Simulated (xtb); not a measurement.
xtb input (GFN1-xTB):

```bash
xtb mol.xyz --gfn 1 --sp --chrg 0 --uhf 0
```
mol.xyz:
```
6

As    -0.00000000     0.00000000    -0.00000000
H      0.00688244    -0.00058830     1.60544894
H     -0.00688244     0.00058830    -1.60544894
H      1.53171662     0.00083780    -0.00656605
H     -0.76658177     1.32609870     0.00377221
H     -0.76513484    -1.32693650     0.00279384
```

Output:

```
           -------------------------------------------------
          |                Calculation Setup                |
           -------------------------------------------------

           -------------------------------------------------
          |                 G F N 1 - x T B                 |
           -------------------------------------------------

        Reference                      10.1021/acs.jctc.7b00118
      * Hamiltonian:
        H0-scaling (s, p, d)           1.850000    2.250000    2.000000
        zeta-weighting                 0.000000
      * Dispersion:
        s8                             2.400000
        a1                             0.630000
        a2                             5.000000
        s9                             0.000000
      * Repulsion:
        kExp                           1.500000
        rExp                           1.000000
      * Coulomb:
        alpha                          2.000000
        third order                    atomic
        anisotropic                    false
      * Halogen bond correction:
        rad-scale                      1.300000
        damping                        0.440000

          ...................................................
          :                      SETUP                      :
          :.................................................:
          :  # basis functions                  20          :
          :  # atomic orbitals                  19          :
          :  # shells                           13          :
          :  # electrons                        10          :
          :  # halogen bonds                     0          :
          :  max. iterations                   250          :
          :  Hamiltonian                  GFN1-xTB          :
          :  restarted?                      false          :
          :  GBSA solvation                  false          :
          :  PC potential                    false          :
          :  electronic temp.          300.0000000     K    :
          :  accuracy                    1.0000000          :
          :  -> integral cutoff          0.2500000E+02      :
          :  -> integral neglect         0.1000000E-07      :
          :  -> SCF convergence          0.1000000E-05 Eh   :
          :  -> wf. convergence          0.2000000E-04 e    :
          :  Broyden damping             0.4000000          :
          :  net charge                          0          :
          :  unpaired electrons                  0          :
          ...................................................

 iter      E             dE          RMSdq      gap      omega  full diag
   1     -4.8662157 -0.486622E+01  0.435E+00    6.85       0.0  T
   2     -4.8498398  0.163760E-01  0.355E+00    4.51       1.0  T
   3     -4.9777677 -0.127928E+00  0.181E+00    6.03       1.0  T
   4     -4.9928032 -0.150355E-01  0.155E-01    5.62       1.0  T
   5     -4.9928600 -0.567956E-04  0.278E-02    5.63       1.5  T
   6     -4.9928664 -0.640024E-05  0.108E-02    5.63       3.8  T
   7     -4.9928671 -0.683420E-06  0.116E-03    5.62      35.3  T
   8     -4.9928671 -0.122039E-07  0.297E-06    5.62   13733.6  T
   9     -4.9928671 -0.790479E-13  0.127E-06    5.62   32049.6  T

   *** convergence criteria satisfied after 9 iterations ***

         #    Occupation            Energy/Eh            Energy/eV
      -------------------------------------------------------------
         1        2.0000           -0.7440597             -20.2469
         2        2.0000           -0.5108613             -13.9012
         3        2.0000           -0.5108613             -13.9012
         4        2.0000           -0.5060778             -13.7711
         5        2.0000           -0.3881899             -10.5632 (HOMO)
         6                         -0.1814847              -4.9384 (LUMO)
         7                         -0.1814847              -4.9384
         8                         -0.1018078              -2.7703
         9                         -0.1018078              -2.7703
        10                         -0.0843841              -2.2962
       ...                                ...                  ...
        19                          1.1005305              29.9470
      -------------------------------------------------------------
                  HL-Gap            0.2067053 Eh            5.6247 eV
             Fermi-level           -0.2848373 Eh           -7.7508 eV

 SCC (total)                   0 d,  0 h,  0 min,  0.005 sec
 SCC setup                      ...        0 min,  0.000 sec (  2.688%)
 Dispersion                     ...        0 min,  0.000 sec (  1.689%)
 classical contributions        ...        0 min,  0.000 sec (  1.467%)
 integral evaluation            ...        0 min,  0.001 sec ( 23.011%)
 iterations                     ...        0 min,  0.001 sec ( 32.720%)
 molecular gradient             ...        0 min,  0.002 sec ( 33.542%)
 printout                       ...        0 min,  0.000 sec (  4.473%)

         :::::::::::::::::::::::::::::::::::::::::::::::::::::
         ::                     SUMMARY                     ::
         :::::::::::::::::::::::::::::::::::::::::::::::::::::
         :: total energy              -4.977281411412 Eh    ::
         :: gradient norm              0.031503458905 Eh/a0 ::
         :: HOMO-LUMO gap              5.624736199213 eV    ::
         ::.................................................::
         :: SCC energy                -4.992867113222 Eh    ::
         :: -> electrostatic           0.005507239057 Eh    ::
         :: repulsion energy           0.016620957909 Eh    ::
         :: dispersion energy         -0.001035256099 Eh    ::
         :: halogen bond corr.         0.000000000000 Eh    ::
         :: add. restraining           0.000000000000 Eh    ::
         :: total charge              -0.000000000000 e     ::
         :::::::::::::::::::::::::::::::::::::::::::::::::::::

           -------------------------------------------------
          |                Property Printout                |
           -------------------------------------------------

    * Orbital Energies and Occupations

         #    Occupation            Energy/Eh            Energy/eV
      -------------------------------------------------------------
         1        2.0000           -0.7440597             -20.2469
         2        2.0000           -0.5108613             -13.9012
         3        2.0000           -0.5108613             -13.9012
         4        2.0000           -0.5060778             -13.7711
         5        2.0000           -0.3881899             -10.5632 (HOMO)
         6                         -0.1814847              -4.9384 (LUMO)
         7                         -0.1814847              -4.9384
         8                         -0.1018078              -2.7703
         9                         -0.1018078              -2.7703
        10                         -0.0843841              -2.2962
        11                         -0.0843841              -2.2962
        12                         -0.0745816              -2.0295
        13                         -0.0668985              -1.8204
        14                         -0.0569013              -1.5484
        15                          0.0078533               0.2137
        16                          0.2570383               6.9944
       ...                                ...                  ...
        19                          1.1005305              29.9470
      -------------------------------------------------------------
                  HL-Gap            0.2067053 Eh            5.6247 eV
             Fermi-level           -0.2848373 Eh           -7.7508 eV
Note: The following floating-point exceptions are signalling: IEEE_DENORMAL
normal termination of xtb

  Mulliken/CM5 charges         n(s)   n(p)   n(d)
     1As    0.09505 -0.17195   1.649  2.691  0.564
     2H    -0.08689 -0.03922   1.087  0.000  0.000
     3H    -0.08689 -0.03922   1.087  0.000  0.000
     4H     0.02625  0.08346   0.974  0.000  0.000
     5H     0.02625  0.08346   0.974  0.000  0.000
     6H     0.02625  0.08346   0.974  0.000  0.000

Wiberg/Mayer (AO) data.
largest (>0.10) Wiberg bond orders for each atom

 ---------------------------------------------------------------------------
     #   Z sym  total        # sym  WBO       # sym  WBO       # sym  WBO
 ---------------------------------------------------------------------------
     1  33 As   4.336 --     5 H    0.877     4 H    0.877     6 H    0.877
                             2 H    0.853     3 H    0.853
     2   1 H    0.991 --     1 As   0.853
     3   1 H    0.991 --     1 As   0.853
     4   1 H    1.002 --     1 As   0.877
     5   1 H    1.002 --     1 As   0.877
     6   1 H    1.002 --     1 As   0.877
 ---------------------------------------------------------------------------

Topologies differ in total number of bonds
Writing topology from bond orders to xtbtopo.mol

 dipole moment from electron density (au)
     X       Y       Z
  -0.0000   0.0000   0.0000  total (Debye):    0.000

           -------------------------------------------------
          | TOTAL ENERGY               -4.977281411412 Eh   |
          | GRADIENT NORM               0.031503458905 Eh/α |
          | HOMO-LUMO GAP               5.624736199213 eV   |
           -------------------------------------------------

------------------------------------------------------------------------
------------------------------------------------------------------------
 total:
 SCF:
```
